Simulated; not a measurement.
Reactions of CH$_{7}$ClSi$_{2}$, SMILES `C[SiH2][SiH2]Cl`.

Computed with an electronic-structure code on PBE0-D4/def2-TZVP structures; ΔE is electronic, products minus reactants. CCSD(T)/CBS adds triple-zeta CCSD(T) − MP2 to the extrapolated MP2 energy (def2 sets, frozen cores). Small cases extrapolate CCSD(T) itself. Functionals use def2-TZVPP. B3LYP here is the variant with VWN-RPA as its local correlation; programs differ in this. Open shells (•) are unrestricted, without spin–orbit coupling. Spin–orbit coupling would lower the free atoms: a little for Cl. For Br, Ge outer-core shells are correlated without core-valence functions, so the limit isn't a true one: a few kJ/mol of doubt a bond, and 10 to 20 or more in all where bonds break to atoms. Scalar relativity is left out up to krypton. Each species was taken in one conformer, which may not be the lowest.

| reaction | B3LYP-D4 (kcal/mol) | r2SCAN-D4 (kcal/mol) | HF/CBS(def2) (kcal/mol) | PBE-D4 (kcal/mol) | CCSD(T)/CBS(def2) (kcal/mol) |
| --- | --- | --- | --- | --- | --- |
| `C[SiH2][SiH2]Cl` + HBr → `C[SiH2][SiH2]Br` + HCl | 0.2 | 0.0 | 0.3 | -0.3 | -0.7 |
| `C[SiH2][SiH2]Cl` + `[CH3][AlH][OH]` → `[CH3][AlH][O][SiH2]C` + `[SiH3]Cl` | -27.2 | -26.0 | -35.4 | -20.7 | -27.3 |
| `C[SiH2][SiH2]Cl` → `[SiH3][SiH2]CCl` | 39.9 | 41.0 | 41.5 | 38.9 | 40.4 |
| `C[SiH2][SiH2]Cl` + `N=CS` → `C/N=C/S` + `[SiH3][SiH2]Cl` | 14.3 | 15.4 | 12.9 | 14.6 | 15.2 |
| `C[SiH2][SiH2]Cl` + `C[CH2][Ge][OH]` → `C[CH2][Ge][O]C` + `[SiH3][SiH2]Cl` | 20.6 | 22.1 | 18.5 | 21.8 | 22.2 |
| `C[SiH2][SiH2]Cl` → Cl• + `C[SiH2][SiH2]`• | 104.1 | 105.4 | 81.2 | 106.8 | 108.9 |
| `C[SiH2][SiH2]Cl` + `[F][GeH2][NH][GeH3]` → `[F][GeH2][SiH2]Cl` + `C[SiH2][NH][GeH3]` | -8.2 | -7.5 | -8.5 | -6.6 | -7.0 |
| `C[SiH2][SiH2]Cl` → `[SiH3]Cl` + `C[SiH]` | 55.4 | 61.2 | 49.8 | 59.1 | 56.7 |
| `C[SiH2][SiH2]Cl` + HBr → `Cl[SiH2]Br` + `C[SiH3]` | -21.4 | -21.8 | -26.4 | -18.9 | -22.7 |
| `C[SiH2][SiH2]Cl` + H₂O → `C[SiH2][SiH2]O` + HCl | 3.8 | 4.1 | 2.6 | 5.2 | 4.8 |

Largest T1 diagnostic: 0.014, for `C[CH2][Ge][O]C`.

Extrapolated directly: `C[SiH2][SiH2]Cl` → `[SiH3]Cl` + `C[SiH]`.

Wall-clock times of runs on species here (2 to 14 atoms): PBE-D4/def2-TZVPP single point (22 runs), 0.25 to 7.5 s each on 2 to 4 threads, plus one NVIDIA H100 GPU for one of the runs; PBE0-D4/def2-TZVP vibrational analysis (18 runs), 0.8 s to 7.8 min each on 2 to 4 threads, plus one NVIDIA H100 GPU for 2 of the runs. They ran on various AMD EPYC, Arm Neoverse and Intel Xeon processors (where recorded). Some hosts and some GPUs were shared, and the program was a development build.
